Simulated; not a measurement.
All-electron atom: N4+ in [He] 2s1. Calculated with a radial shooting solver on a logarithmic mesh with Libxc functionals: scalar-relativistic Kohn-Sham, PBE, spin-polarised, spherical densities, finite nucleus; open shells are filled with parallel spins first; Fermi nuclear charge, rms radius 2.5582 fm.

Unscreened Slater integrals over Kohn-Sham orbitals (cm^-1). They are taken over the spin-up orbitals. Empty in this configuration: 2p.

integral,value
"F0(2s,2s)",189310
"F0(2s,1s)",264470
"G0(2s,1s)",23931
"F0(2s,2p)",196840
"G1(2s,2p)",117810
"F0(1s,1s)",906070
"F0(1s,2p)",284230
"G1(1s,2p)",41799
"F0(2p,2p)",208220
"F2(2p,2p)",99534

The calculation behind this took 0.1 s of wall time on one thread (processor not recorded).
